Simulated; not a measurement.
Reactions of GeH₄OS, SMILES `[OH][GeH2][SH]`.

Program: an electronic-structure code. Geometries: PBE0-D4/def2-TZVP. ΔE: electronic, gas phase. CCSD(T)/CBS adds triple-zeta CCSD(T) − MP2 to the extrapolated MP2 energy (def2 sets, frozen cores). def2 core potentials past Kr. For Ge, Sn outer-core shells are correlated without core-valence functions, which leaves a few kJ/mol of doubt a bond. Scalar relativity is left out up to krypton. One conformer a species, not always the lowest.

Q: Order these by ΔE at CCSD(T)/CBS, lowest first. (Best estimate.)
A. `[OH][GeH2][SH]` + `[SiH3]OBS` → `[OH][GeH2][O][SiH3]` + `SBS`
B. `[OH][GeH2][SH]` + `NB(O)NCF` → `[OH][GeH]([SH])[CH2]F` + `NB(N)O`
C. `[OH][GeH2][SH]` + `[CH3][Sn]([F])([F])[SiH3]` → `[CH3][GeH2][SH]` + `[OH][Sn]([F])([F])[SiH3]`

A: B (-5.8 kJ/mol), C (+3.1 kJ/mol), A (+39.4 kJ/mol).

Largest T1 diagnostic: 0.015, for `[OH][Sn]([F])([F])[SiH3]`.

Wall times of runs on species here: PBE0-D4/def2-TZVP vibrational analysis (7 runs), 46 s to 4.3 min each. They ran on 2 to 4 threads of various AMD EPYC, Arm Neoverse and Intel Xeon processors (where recorded). Some shared hosts; development build.
